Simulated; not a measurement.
Input (wB97X-V/def2-TZVP):

Input:
```yaml
crystal:
  periodic: [false, false, false]
  atoms:
    - {symbol: Mg, position_ang: [-0.00000000, -0.00000000, -1.83056583]}
    - {symbol: Mg, position_ang: [0.00000000, 0.00000000, 1.83056583]}
basis:
  gaussian:
    orbitals: def2-TZVP
hamiltonian:
  xc: {name: wB97X-V}
relax: {f_tol: 0.003, max_steps: 100}
```

Output:

```
Functional definition: wB97X-V
integrals: 0.03 GiB planned
592 factors; integrals over basis functions are off by at most 1.7e-4 eV
integrals: 0.07 GiB planned
180 factors; integrals over basis functions are off by at most 1.5e-5 eV
mean field: 0.22 GiB planned
mean field evaluation 1: about -10886.0827 eV, gradient 2.6e0 eV
mean field evaluation 2: about -10886.0996 eV, gradient 1.2e0 eV
mean field evaluation 4: about -10886.1009 eV, gradient 1.7e-1 eV
mean field evaluation 8: about -10886.1012 eV, gradient 2.8e-3 eV
mean field -10886.10118968 eV, -400.0568398564 hartree, gradient 4.1e-5 eV, S^2 0.000000; 0 other end points of the search recorded, 0 dependent functions left out
the calculation of the forces begins
reference -10886.10118811 eV, -400.0568397985 hartree; 12, 12 occupied and 52, 52 virtual orbitals, 592 factors
relax step   1: F+E_penalty+E_count = -10886.10118968 eV  Δ(F+E_penalty+E_count) = +0.000e0 eV  max|allowed force component| = 8.357e-2 eV/Å  Δτ_max = 0.0000 Å  (22 SCF iters, accepted)
these checks for a lower state are left out or cut short: starts, cluster_reference, orbital_swaps, neighbouring_geometries, increment
integrals: 0.03 GiB planned
592 factors; integrals over basis functions are off by at most 1.7e-4 eV
integrals: 0.07 GiB planned
180 factors; integrals over basis functions are off by at most 1.5e-5 eV
mean field: 0.22 GiB planned
mean field evaluation 16: about -10886.1022 eV, gradient 3.4e-5 eV
mean field -10886.10218546 eV, -400.0568764504 hartree, gradient 3.4e-5 eV, S^2 0.000000; 0 other end points of the search recorded, 0 dependent functions left out
the calculation of the forces begins
reference -10886.10218388 eV, -400.0568763925 hartree; 12, 12 occupied and 52, 52 virtual orbitals, 592 factors
relax step   2: F+E_penalty+E_count = -10886.10218546 eV  Δ(F+E_penalty+E_count) = -9.958e-4 eV  max|allowed force component| = 7.934e-2 eV/Å  Δτ_max = 0.0061 Å  (19 SCF iters, accepted)
these checks for a lower state are left out or cut short: starts, cluster_reference, orbital_swaps, neighbouring_geometries, increment
integrals: 0.03 GiB planned
592 factors; integrals over basis functions are off by at most 2.2e-4 eV
integrals: 0.07 GiB planned
180 factors; integrals over basis functions are off by at most 1.5e-5 eV
mean field: 0.22 GiB planned
mean field -10886.11289474 eV, -400.0572700094 hartree, gradient 8.1e-6 eV, S^2 0.000000; 0 other end points of the search recorded, 0 dependent functions left out
the calculation of the forces begins
reference -10886.11289314 eV, -400.0572699505 hartree; 12, 12 occupied and 52, 52 virtual orbitals, 592 factors
relax step   3: F+E_penalty+E_count = -10886.11289474 eV  Δ(F+E_penalty+E_count) = -1.071e-2 eV  max|allowed force component| = 2.321e-2 eV/Å  Δτ_max = 0.1107 Å  (24 SCF iters, accepted)
these checks for a lower state are left out or cut short: starts, cluster_reference, orbital_swaps, neighbouring_geometries, increment
integrals: 0.03 GiB planned
592 factors; integrals over basis functions are off by at most 2.5e-4 eV
integrals: 0.07 GiB planned
180 factors; integrals over basis functions are off by at most 1.5e-5 eV
mean field: 0.22 GiB planned
mean field -10886.11431993 eV, -400.0573223842 hartree, gradient 2.0e-5 eV, S^2 0.000000; 0 other end points of the search recorded, 0 dependent functions left out
the calculation of the forces begins
reference -10886.11431832 eV, -400.0573223249 hartree; 12, 12 occupied and 52, 52 virtual orbitals, 592 factors
relax step   4: F+E_penalty+E_count = -10886.11431993 eV  Δ(F+E_penalty+E_count) = -1.425e-3 eV  max|allowed force component| = 8.615e-3 eV/Å  Δτ_max = 0.0457 Å  (22 SCF iters, accepted)
these checks for a lower state are left out or cut short: starts, cluster_reference, orbital_swaps, neighbouring_geometries, increment
integrals: 0.03 GiB planned
592 factors; integrals over basis functions are off by at most 2.6e-4 eV
integrals: 0.07 GiB planned
180 factors; integrals over basis functions are off by at most 1.5e-5 eV
mean field: 0.22 GiB planned
mean field evaluation 32: about -10886.1143 eV, gradient 2.0e-1 eV
mean field -10886.11460261 eV, -400.0573327724 hartree, gradient 7.2e-6 eV, S^2 0.000000; 0 other end points of the search recorded, 0 dependent functions left out
the calculation of the forces begins
reference -10886.11460099 eV, -400.0573327129 hartree; 12, 12 occupied and 52, 52 virtual orbitals, 592 factors
relax step   5: F+E_penalty+E_count = -10886.11460261 eV  Δ(F+E_penalty+E_count) = -2.827e-4 eV  max|allowed force component| = 1.013e-3 eV/Å  Δτ_max = 0.0301 Å  (21 SCF iters, accepted)
these checks for a lower state are left out or cut short: starts, cluster_reference, orbital_swaps, neighbouring_geometries, increment
integrals: 0.03 GiB planned
592 factors; integrals over basis functions are off by at most 2.6e-4 eV
integrals: 0.07 GiB planned
180 factors; integrals over basis functions are off by at most 1.5e-5 eV
mean field: 0.22 GiB planned
mean field -10886.11460708 eV, -400.0573329367 hartree, gradient 2.2e-5 eV, S^2 0.000000; 0 other end points of the search recorded, 0 dependent functions left out
the calculation of the forces begins
reference -10886.11460546 eV, -400.0573328772 hartree; 12, 12 occupied and 52, 52 virtual orbitals, 592 factors
relax step   6: F+E_penalty+E_count = -10886.11460708 eV  Δ(F+E_penalty+E_count) = -4.471e-6 eV  max|allowed force component| = 1.045e-4 eV/Å  Δτ_max = 0.0040 Å  (17 SCF iters, accepted)
integrals: 0.03 GiB planned
592 factors; integrals over basis functions are off by at most 2.6e-4 eV
integrals: 0.07 GiB planned
180 factors; integrals over basis functions are off by at most 1.5e-5 eV
mean field: 0.22 GiB planned
mean field -10886.11460708 eV, -400.0573329367 hartree, gradient 2.2e-5 eV, S^2 0.000000; 1 other end points of the search recorded, 0 dependent functions left out
the calculation of the forces begins
reference -10886.11460546 eV, -400.0573328772 hartree; 12, 12 occupied and 52, 52 virtual orbitals, 592 factors
Total energy: -10886.11460546 eV, -400.0573328772 hartree
Atom 0 at    -0.000000    -0.000000    -2.027206 Å, force    -0.000000    -0.000000    -0.000104 eV/Å
Atom 1 at     0.000000     0.000000     2.027206 Å, force    -0.000000    -0.000000     0.000104 eV/Å
Dipole moment:    -0.000000     0.000000    -0.000000 e Å
```
